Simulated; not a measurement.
The praseodymium ion Pr53+, configuration 1s1.5 2s2 2p2 3d0.5 (fractional occupations, a model configuration).

Calculated with a radial shooting solver on a logarithmic mesh with Libxc functionals: Dirac Kohn-Sham, LDA (Slater exchange, Perdew-Wang correlation), spin-unpolarised, spherical densities, finite nucleus; open shells fill j = l - 1/2 first; Fermi nuclear charge, rms radius 4.8919 fm.

Energy parts (hartree):
part                      energy
total                 -4515.9498
kinetic                5031.1881
electron-nucleus      -9722.6581
Hartree                 227.8254
exchange-correlation    -52.3052

Orbitals (lengths in bohr, moments of r in powers of bohr; r(max) is where P^2 peaks):
| orbital | occ. | eigenvalue (hartree) | <r^2> | r(max) | <1/r> | <r> |
|---|---|---|---|---|---|---|
| 1s1/2 | 1.5 | -1732.786 | 0.0007808 | 0.01538 | 64.92 | 0.02397 |
| 2s1/2 | 2 | -409.5166 | 0.01132 | 0.08484 | 16.10 | 0.09791 |
| 2p1/2 | 2 | -402.8135 | 0.008077 | 0.06382 | 16.05 | 0.08124 |
| 2p3/2 | 0 | -382.5874 | 0.009134 | 0.06884 | 14.49 | 0.08698 |
| 3s1/2 | 0 | -173.8695 | 0.05992 | 0.2204 | 6.797 | 0.2292 |
| 3p1/2 | 0 | -171.5402 | 0.05291 | 0.2036 | 6.765 | 0.2137 |
| 3p3/2 | 0 | -165.8221 | 0.05689 | 0.2121 | 6.323 | 0.2219 |
| 3d3/2 | 0.5 | -163.0323 | 0.04059 | 0.1603 | 6.261 | 0.1879 |
| 3d5/2 | 0 | -161.4625 | 0.04170 | 0.1628 | 6.141 | 0.1907 |
| 4d3/2 | 0 | -90.81050 | 0.1664 | 0.3844 | 3.484 | 0.3811 |
| 4d5/2 | 0 | -90.15182 | 0.1693 | 0.3880 | 3.434 | 0.3845 |
| 4f5/2 | 0 | -89.42707 | 0.1223 | 0.2941 | 3.404 | 0.3314 |
| 4f7/2 | 0 | -89.12833 | 0.1235 | 0.2958 | 3.382 | 0.3332 |

The highest occupied level is 3d3/2 at -4436.3 eV. The configuration is held as typed, so some empty levels lie below it. Summed over all electrons, <r^2> = 0.06026 bohr^2, which gives a Langevin (diamagnetic) susceptibility term of -0.0477 x 10^-6 cm^3/mol.

Time and hardware: the run behind this took 0.05 s (wall time) on one thread (processor not recorded).
